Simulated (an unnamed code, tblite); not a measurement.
Cost and result up the ladder for Ga₁₀As₁₀H₂₈, a nanocrystal cut from zinc blende GaAs (hydrogen-capped) (48 atoms). Total charge 0; singlet. Geometry: r2SCAN-D4/def2-SVP.

```xyz
48

Ga    4.397    0.298   -1.745
Ga   -0.644   -4.025   -2.689
Ga   -2.330   -2.801    1.714
Ga    3.108    2.088    1.782
Ga   -0.491    0.476    3.691
Ga    0.805   -0.833    0.140
Ga    0.237    0.780   -3.435
Ga   -2.863   -0.230   -1.347
Ga   -0.920    2.753    0.183
Ga   -4.166    1.121    2.252
As    1.077   -2.849   -1.274
As    3.078    0.092    0.375
As    2.650    1.412   -3.143
As   -0.248   -1.482    2.238
As   -2.514   -2.370   -2.610
As   -3.654   -0.886    0.863
As    1.833    1.422    3.801
As    1.414    3.544    0.709
As   -1.817    2.036    2.358
As   -0.593    0.712   -1.102
H     5.574    1.296   -1.497
H     4.565   -1.147   -2.322
H    -0.062   -4.017   -4.138
H    -1.073   -5.283   -1.872
H    -2.901   -3.381    3.046
H    -1.909   -3.694    0.487
H     4.470    2.782    2.086
H    -0.982    0.216    5.150
H     0.278   -0.728   -3.886
H    -0.455    1.910   -4.263
H    -3.781    0.703   -2.206
H    -1.689    3.932   -0.490
H    -4.515    0.680    3.713
H    -5.015    2.119    1.398
H     1.757   -3.860   -0.378
H     2.275   -2.521   -2.135
H     3.816   -0.916    1.232
H     3.264    1.520   -4.521
H     2.700    2.890   -2.822
H     0.771   -2.370    2.922
H    -3.763   -3.177   -2.341
H    -2.820   -2.031   -4.051
H    -5.014   -1.477    0.554
H     2.729    0.481    4.573
H     1.871    2.571    4.783
H     1.359    4.813    1.528
H     2.066    4.139   -0.518
H    -1.874    3.289    3.207
```

The unnamed code on 11 threads of AMD EPYC 7R13 on a shared host and a whole NVIDIA H100 80GB HBM3; xTB runs through tblite. Times are rough, summed over both states, and most runs start from the orbitals of an earlier one. PBE0-D4/def2-TZVP serves as the yardstick here, not as an exact answer. The other state is a doublet.

The xTB rows come from tblite. Single mean-field runs in def2-TZVP are fitted with def2-universal-jkfit. HOMO above LUMO, or a gap near zero within one spin, warns that the state may not be the lowest or that an electron is smeared out.

Raw xTB energies of ions are shifted by several eV.

```csv
level,functions,wall time,vertical IE (eV),difference from PBE0-D4/def2-TZVP (eV),remarks
GFN1-xTB,236,–,11.89,3.98,–
GFN2-xTB,208,–,12.08,4.17,–
PBE-D4/def2-TZVP (with forces),1128,21 s,7.45,-0.46,gap within one spin near zero (+1 doublet)
PBE0-D4/def2-TZVP (with forces),1128,54 s,7.91,0.00,–
```
